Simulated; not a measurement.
Program: an electronic-structure code.

Input file:

```yaml
crystal:
  periodic: [false, false, false]
  atoms:
    - { symbol: B, position_ang: [-0.889, 0.094, -1.2562] }
    - { symbol: F, position_ang: [-0.0593, 1.4735, -1.7467] }
    - { symbol: Cl, position_ang: [-0.3509, -1.2623, -2.1615] }
    - { symbol: Cl, position_ang: [-2.5349, 0.4615, -0.9504] }
    - { symbol: H, position_ang: [0.4128, 1.2929, -0.6535] }
    - { symbol: O, position_ang: [0.0951, 0.3667, 0.1595] }
    - { symbol: Si, position_ang: [0.7123, -0.4738, 1.4202] }
    - { symbol: H, position_ang: [-0.4106, -0.8466, 2.2718] }
    - { symbol: H, position_ang: [1.4303, -1.6407, 0.9168] }
    - { symbol: H, position_ang: [1.5942, 0.5349, 1.9998] }
basis:
  gaussian: { orbitals: def2-SVP }
hamiltonian:
  xc: pbe
  dispersion: d4
neb:
  order_check: false
  images: 7
  f_tol: 0.05
  max_iterations: 60
  final_atoms:
    - { symbol: B, position_ang: [-0.889, 0.094, -1.2562] }
    - { symbol: F, position_ang: [-0.0593, 1.4735, -1.7467] }
    - { symbol: Cl, position_ang: [-0.3509, -1.2623, -2.1615] }
    - { symbol: Cl, position_ang: [-2.5349, 0.4615, -0.9504] }
    - { symbol: H, position_ang: [0.4128, 1.2929, -0.6535] }
    - { symbol: O, position_ang: [0.0951, 0.3667, 0.1595] }
    - { symbol: Si, position_ang: [0.7123, -0.4738, 1.4202] }
    - { symbol: H, position_ang: [-0.4106, -0.8466, 2.2718] }
    - { symbol: H, position_ang: [1.4303, -1.6407, 0.9168] }
    - { symbol: H, position_ang: [1.5942, 0.5349, 1.9998] }
  initial_path:
    images:
      - { positions_ang: [[-0.889, 0.094, -1.2562], [-0.0593, 1.4735, -1.7467], [-0.3509, -1.2623, -2.1615], [-2.5349, 0.4615, -0.9504], [0.4128, 1.2929, -0.6535], [0.0951, 0.3667, 0.1595], [0.7123, -0.4738, 1.4202], [-0.4106, -0.8466, 2.2718], [1.4303, -1.6407, 0.9168], [1.5942, 0.5349, 1.9998]] }
      - { positions_ang: [[-0.889, 0.094, -1.2562], [-0.0593, 1.4735, -1.7467], [-0.3509, -1.2623, -2.1615], [-2.5349, 0.4615, -0.9504], [0.4128, 1.2929, -0.6535], [0.0951, 0.3667, 0.1595], [0.7123, -0.4738, 1.4202], [-0.4106, -0.8466, 2.2718], [1.4303, -1.6407, 0.9168], [1.5942, 0.5349, 1.9998]] }
      - { positions_ang: [[-0.889, 0.094, -1.2562], [-0.0593, 1.4735, -1.7467], [-0.3509, -1.2623, -2.1615], [-2.5349, 0.4615, -0.9504], [0.4128, 1.2929, -0.6535], [0.0951, 0.3667, 0.1595], [0.7123, -0.4738, 1.4202], [-0.4106, -0.8466, 2.2718], [1.4303, -1.6407, 0.9168], [1.5942, 0.5349, 1.9998]] }
      - { positions_ang: [[-0.889, 0.094, -1.2562], [-0.0593, 1.4735, -1.7467], [-0.3509, -1.2623, -2.1615], [-2.5349, 0.4615, -0.9504], [0.4128, 1.2929, -0.6535], [0.0951, 0.3667, 0.1595], [0.7123, -0.4738, 1.4202], [-0.4106, -0.8466, 2.2718], [1.4303, -1.6407, 0.9168], [1.5942, 0.5349, 1.9998]] }
      - { positions_ang: [[-0.889, 0.094, -1.2562], [-0.0593, 1.4735, -1.7467], [-0.3509, -1.2623, -2.1615], [-2.5349, 0.4615, -0.9504], [0.4128, 1.2929, -0.6535], [0.0951, 0.3667, 0.1595], [0.7123, -0.4738, 1.4202], [-0.4106, -0.8466, 2.2718], [1.4303, -1.6407, 0.9168], [1.5942, 0.5349, 1.9998]] }
      - { positions_ang: [[-0.889, 0.094, -1.2562], [-0.0593, 1.4735, -1.7467], [-0.3509, -1.2623, -2.1615], [-2.5349, 0.4615, -0.9504], [0.4128, 1.2929, -0.6535], [0.0951, 0.3667, 0.1595], [0.7123, -0.4738, 1.4202], [-0.4106, -0.8466, 2.2718], [1.4303, -1.6407, 0.9168], [1.5942, 0.5349, 1.9998]] }
      - { positions_ang: [[-0.889, 0.094, -1.2562], [-0.0593, 1.4735, -1.7467], [-0.3509, -1.2623, -2.1615], [-2.5349, 0.4615, -0.9504], [0.4128, 1.2929, -0.6535], [0.0951, 0.3667, 0.1595], [0.7123, -0.4738, 1.4202], [-0.4106, -0.8466, 2.2718], [1.4303, -1.6407, 0.9168], [1.5942, 0.5349, 1.9998]] }
      - { positions_ang: [[-0.889, 0.094, -1.2562], [-0.0593, 1.4735, -1.7467], [-0.3509, -1.2623, -2.1615], [-2.5349, 0.4615, -0.9504], [0.4128, 1.2929, -0.6535], [0.0951, 0.3667, 0.1595], [0.7123, -0.4738, 1.4202], [-0.4106, -0.8466, 2.2718], [1.4303, -1.6407, 0.9168], [1.5942, 0.5349, 1.9998]] }
      - { positions_ang: [[-0.889, 0.094, -1.2562], [-0.0593, 1.4735, -1.7467], [-0.3509, -1.2623, -2.1615], [-2.5349, 0.4615, -0.9504], [0.4128, 1.2929, -0.6535], [0.0951, 0.3667, 0.1595], [0.7123, -0.4738, 1.4202], [-0.4106, -0.8466, 2.2718], [1.4303, -1.6407, 0.9168], [1.5942, 0.5349, 1.9998]] }
```

Run as:

```bash
$ dft run input.yaml --threads 2 --pin off --max-ram 3072MiB --backend cpu --events-out ev --progress --plain --runs-dir out
```

Question: What happens?

Answer: The input was rejected before any iteration.

```
Error: invalid value for `neb.final_atoms`: is identical to crystal.atoms — the two endpoints must differ for a path to exist
```
